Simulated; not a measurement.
# A series of barriers

Four-centre ligand exchange: in every member these bonds form or tighten: Al–As, H–H; these break or loosen: Al–H, As–H. Only the spectator groups change.

Gas-phase electronic energies, without zero-point energy, by CCSD(T) at an estimated basis limit (MP2 extrapolated from triple and quadruple zeta, plus CCSD(T) − MP2 in triple zeta); the program, def2-TZVPP and QZVPP, frozen cores, on PBE0-D4/def2-TZVP structures. Extrapolation: Hartree–Fock as exp(−7.88 √X), correlation as X^−2.97. All energies, in kJ/mol, count from the separated reactants, without counterpoise correction; the start and end structures are the complexes reached by relaxing down from the saddle, and deeper ones may exist. Brackets give SMILES, or, where every atom is bracketed, only which atoms are joined. Steps whose reference was doubtful or whose search ended elsewhere are left out.

| reactants | products | start structure | saddle | end structure |
| --- | --- | --- | --- | --- |
| AlH₃O₂ ([OH][AlH][OH]) + AsH₃ | AlAsH₄O₂ ([OH][Al]([OH])[AsH2]) + H₂ | -32.5 | 126.4 | -45.5 |
| CH₅AlO ([CH3][AlH][OH]) + AsH₃ | CH₆AlAsO ([CH3][Al]([OH])[AsH2]) + H₂ | -12.8 | 85.7 | -49.4 |
| AlN₂H₅ ([NH2][AlH][NH2]) + AsH₃ | AlAsN₂H₆ ([NH2][Al]([NH2])[AsH2]) + H₂ | -8.7 | 106.8 | -44.4 |
| CH₆AlN ([CH3][AlH][NH2]) + AsH₃ | CH₇AlAsN ([CH3][Al]([NH2])[AsH2]) + H₂ | -10.1 | ? | -49.3 |

Task: What is the height of the saddle for CH₆AlN ([CH3][AlH][NH2]) + AsH₃? (To be estimated.)

Result: The calculation gives: 93.8 kJ/mol relative to the separated reactants, between the members at 85.7 and 106.8; above its start structure the barrier is 93.8 − (-10.1) ≈ 103.9 kJ/mol.

No T1 diagnostic of these runs exceeds 0.013. The filled d shells of As are correlated in sets not built for that, so values that involve them are less sure.

For scale, one of the runs: CCSD(T)/def2-TZVPP, 278 basis functions, launched by `dft run in.yaml --threads 8 --pin off --events-out ev --progress --plain --max-ram 19148MiB`. The run took 100 s on 8 CPU threads of an AMD EPYC 7B13 (shared host), with 7.7 GiB of host memory at its peak.
